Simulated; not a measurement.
Species: Am XXXVI. Configuration: [Kr] 4d10 4f14.

Calculated with a radial shooting solver on a logarithmic mesh with Libxc functionals: scalar-relativistic Kohn-Sham, BLYP, spin-polarised, spherical densities, finite nucleus; Fermi nuclear charge, rms radius 5.9048 fm.

Energy parts (eV):
total: -810119.28
kinetic: 967082.44
electron-nucleus: -1993638.73
Hartree: 228908.54
exchange-correlation: -12471.53

Orbitals (lengths in bohr, moments of r in powers of bohr; <r^-3> diverges for s and p1/2):
orbital  occ.  eigenvalue (eV)  <1/r>  <r^-3>
1s          2        -126551.5  130.0       -
2s          2        -24864.01  30.68       -
2p          6        -20634.74  25.18   54580
3s          2        -7146.256  11.30       -
3p          6        -5979.121  9.764   13470
3d         10        -5016.950  9.026    1455
4s          2        -2620.911  4.993       -
4p          6        -2234.274  4.379    3713
4d         10        -1864.230  3.984   373.9
4f         14        -1482.714  3.678   87.25

The highest occupied level is 4f at -1482.7 eV. For comparison, the ionisation energy in NIST's Atomic Spectra Database is 1410 eV (theoretical). In exact Kohn-Sham theory the highest level is minus the ionisation energy; the functional's error, spin-orbit coupling or QED terms that a run lacks, the filling of open shells and the uncertainty of a tabulated value can all part the two. Summed over all electrons, <r^2> = 4.241 bohr^2, which gives a Langevin (diamagnetic) susceptibility term of -3.36 x 10^-6 cm^3/mol.

Beside tabulated values, note that scalar-relativistic runs lack spin-orbit coupling.

Cost: the run behind this took 0.29 s of wall time on one thread (processor not recorded).
